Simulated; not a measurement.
Cf2+, configuration [Rn] 5f10.

Method: Dirac Kohn-Sham, Slater X-alpha with alpha = 0.667, spin-unpolarised, spherical densities, point nucleus; open shells are shared between the two j in proportion to 2j + 1; computed with a radial shooting solver on a logarithmic mesh with Libxc functionals.

Energy parts (eV):
| part | energy |
|---|---|
| total | -900206.65 |
| kinetic | 1149801.33 |
| electron-nucleus | -2367371.80 |
| Hartree | 331317.88 |
| exchange | -13954.05 |

Orbitals (lengths in bohr, moments of r in powers of bohr; <r^-3> diverges for s and p1/2; r(max) is where P^2 peaks):
orbital     occ.  eigenvalue (eV)      <r>    r(max)  <r^-3>      <r^2>  small-component weight
1s1/2          2        -135367.3  0.01237  0.007188       -  0.0002173                1.48e-01
2s1/2          2        -25916.30  0.05109   0.04391       -   0.003168                3.54e-02
2p1/2          2        -25033.99  0.04100   0.03074       -   0.002152                3.55e-02
2p3/2          4        -19766.19  0.05210   0.04051   44540   0.003311                2.92e-02
3s1/2          2        -6679.174   0.1335    0.1245       -    0.02057                1.23e-02
3p1/2          2        -6279.486   0.1250    0.1148       -    0.01836                1.22e-02
3p3/2          4        -5045.567   0.1449    0.1340   11360    0.02442                1.03e-02
3d3/2          4        -4431.179   0.1244    0.1025    2036    0.01816                1.02e-02
3d5/2          6        -4190.689   0.1301    0.1075    1506    0.01975                9.78e-03
4s1/2          2        -1770.326   0.2886    0.2762       -    0.09419                4.56e-03
4p1/2          2        -1587.397   0.2859    0.2716       -    0.09323                4.46e-03
4p3/2          4        -1255.305   0.3243    0.3083    3102     0.1195                3.73e-03
4d3/2          4        -970.0223   0.3184    0.2950   529.5     0.1168                3.51e-03
4d5/2          6        -910.5189   0.3295    0.3052   380.0     0.1249                3.35e-03
4f5/2          6        -534.2710   0.3133    0.2554   97.56     0.1143                3.01e-03
4f7/2          8        -517.9614   0.3186    0.2598   90.49     0.1180                2.94e-03
5s1/2          2        -413.1534   0.5891    0.5639       -     0.3884                1.57e-03
5p1/2          2        -338.7633   0.6083    0.5766       -     0.4160                1.46e-03
5p3/2          4        -253.8296   0.6897    0.6505   788.5     0.5343                1.19e-03
5d3/2          4        -146.0402   0.7582    0.6915   114.4     0.6534                9.76e-04
5d5/2          6        -133.4573   0.7864    0.7150   80.48     0.7030                9.16e-04
6s1/2          2         -69.1238    1.304     1.188       -      1.903                3.75e-04
6p1/2          2         -47.3288    1.458     1.291       -      2.395                2.97e-04
6p3/2          4         -34.2873    1.730     1.509   112.0      3.377                2.08e-04
5f5/2    4.28571         -17.7742    1.170    0.8653   10.30      1.699                4.60e-04
5f7/2    5.71429         -16.1510    1.215    0.8839   9.162      1.847                4.34e-04

The highest occupied level is 5f7/2 at -16.151 eV. For comparison, the ionisation energy in NIST's Atomic Spectra Database is 22.4 eV (semi-empirical). In exact Kohn-Sham theory the highest level is minus the ionisation energy, but local and semilocal functionals leave it too shallow, through self-interaction and a potential that decays too fast; potentials with the right tail come closer.

Beside tabulated values, note that spin-unpolarised runs miss the spin-polarisation part of the exchange energy of open shells.

Run time: the calculation behind this took 0.31 s of wall time on one thread (processor not recorded).
